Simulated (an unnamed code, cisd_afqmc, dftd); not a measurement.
System: SF₆, charge 0, singlet. SF6 (hexafluoro-λ6-sulfane, SMILES FS(F)(F)(F)(F)F).
B3LYP-D3(BJ)/def2-TZVP minimum from the unnamed code:
```xyz
7

F      0.6290    -0.4582    -1.3732
S      0.0000     0.0000     0.0000
F      1.2744    -0.5348     0.7623
F     -0.6866    -1.4125     0.1568
F     -1.2744     0.5348    -0.7623
F      0.6866     1.4125    -0.1568
F     -0.6290     0.4582     1.3732
```

Property: enthalpy of formation at 298 K (by atomisation, with harmonic B3LYP-D3(BJ) thermal terms and the atoms' measured values of the G2/97 table; no spin-orbit terms), in kcal/mol. UHF or UKS for unpaired electrons; spin-orbit terms are left out. Correlated methods leave the cores frozen. Rows without X2C or -DK are non-relativistic. AFQMC is phaseless with a CISD trial state; ± is one standard error, without the phaseless bias. Outlying blocks are dropped, and bars are widened where a walk drifts. Over all cases where full CI ran beside it in this data, AFQMC minus full CI had a median of +0.1 mEh and passed +0.4 mEh in a tenth of the cases. CBS(X,Y): correlation extrapolated as X^-3, Hartree-Fock from the larger set. A bracket is a step between two methods taken in the basis named. The functionals are non-relativistic, so their misses hold any scalar relativity. Double hybrids freeze cores in their MP2 part. 'core' is core correlation in cc-pwCVTZ (1s frozen past Ne), 'X2C' scalar relativity in cc-pVTZ-DK, both at CCSD(T).

Measured: -291.7 kcal/mol, -1220.5 kJ/mol (CRC Handbook, as tabulated in the package chemicals); atomic spin-orbit terms, which the calculations lack, would raise the computed values.

```
level                                                                                               program  enthalpy of formation at 298 K (kcal/mol)  error against that value
--------------------------------------------------------------------------------------  -------------------  -----------------------------------------  ------------------------
PBE/def2-TZVPD                                                                                      unnamed                                     -321.4                     -29.7
CAM-B3LYP-D3(BJ)/def2-TZVPD                                                                 unnamed + dftd3                                     -289.2                       2.5
B2GP-PLYP-D3(BJ)/def2-TZVPD                                                                 unnamed + dftd3                                     -277.8                      13.9
MP2/CBS(cc-pV(T+d)Z,cc-pV(Q+d)Z)                                                                    unnamed                                     -341.1                     -49.4
CCSD/cc-pV(D+d)Z                                                                                    unnamed                                     -180.2                     111.5
CCSD/cc-pV(Q+d)Z                                                                                    unnamed                                     -264.9                      26.8
CCSD(T)/cc-pV(Q+d)Z                                                                                 unnamed                                     -285.7                       6.0
AFQMC/CISD/cc-pV(T+d)Z                                                                           cisd_afqmc                               -266.8 ± 0.5                      24.9
CCSD(T)/CBS(cc-pV(T+d)Z,cc-pV(Q+d)Z) + [AFQMC/CISD - CCSD(T)]/cc-pV(T+d)Z              unnamed + cisd_afqmc                               -297.4 ± 0.5                      -5.7
CCSD(T)/CBS(cc-pV(T+d)Z,cc-pV(Q+d)Z) + [AFQMC/CISD - CCSD(T)]/cc-pV(T+d)Z + core + X2C  unnamed + cisd_afqmc                               -294.7 ± 0.5                      -3.0
```

The highest level lies 3.0 kcal/mol below the tabulated value, which was not checked at its source. The omitted spin-orbit terms of the sulfur atom and the six fluorine atoms would raise it towards that value.
